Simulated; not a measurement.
Results of a calculation; reference values are marked as such.
Correlation energies from several functionals, in hartree. Species: Cs [Xe] 6s1; Ne [Ne]; Au [Xe] 4f14 5d10 6s1; N4+ [He] 2s1. Code: a radial shooting solver on a logarithmic mesh with Libxc functionals. Model: non-relativistic Kohn-Sham, exchange-only PBE, spin-polarised, spherical densities, point nucleus. Every spin shell is full or empty, so the densities are truly spherical. Functionals are evaluated on that one density, not self-consistently.

functional       Cs        Ne       Au        N4+
PW92        -5.2557  -0.73923  -8.2013   -0.21461
Chachiyo    -5.1884  -0.72372  -8.1104   -0.21098
PBE         -2.9533  -0.34560  -4.8294  -0.056891
PBEsol      -3.3384  -0.40707  -5.4060  -0.073701
P86         -3.3541  -0.38400  -5.4260  -0.065680
PW91        -3.1886  -0.37703  -5.1793  -0.069467
AM05        -4.9020  -0.66418  -7.7262   -0.18783
OP (B88)    -2.6977  -0.37649  -4.1957  -0.078154
TPSS        -2.9537  -0.34903  -4.8262  -0.055113
SCAN        -2.9508  -0.34362  -4.8719  -0.055974
r2SCAN      -2.9698  -0.34578  -4.8858  -0.056074

Time and hardware: 4 timed runs behind this took 0.1 to 0.39 s of wall time each, on one thread (processor not recorded).
